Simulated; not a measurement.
Z-matrix (Å, degrees):
```
Si
O 1 1.700
H 1 1.479 2 102.3
H 1 1.478 2 110.1 3 -118.0
H 1 1.478 2 110.1 3 118.0
C 2 1.333 1 116.5 3 180.0
S 6 1.763 2 114.0 1 -180.0
O 6 1.199 2 123.9 1 0.0
H 7 1.342 6 95.9 2 -0.0
```

The species carries charge 0 and has multiplicity 1.

Q: List the r2SCAN/def2-TZVPP orbital energies in eV. (Best estimate.)

A: the program gave: Occupied: -2410.06, -1792.06, -517.27, -515.97, -277.64, -214.49, -158.59, -158.47, -158.35, -142.44, -97.36, -97.27, -97.26, -29.61, -27.20, -20.58, -16.34, -13.61, -13.24, -12.31, -12.14, -10.65, -9.50, -9.24, -8.82, -8.44, -7.47, -7.15. Lowest empty: -1.12, -0.79, -0.45, 1.04, 1.24, 1.25, 1.55, 3.26.
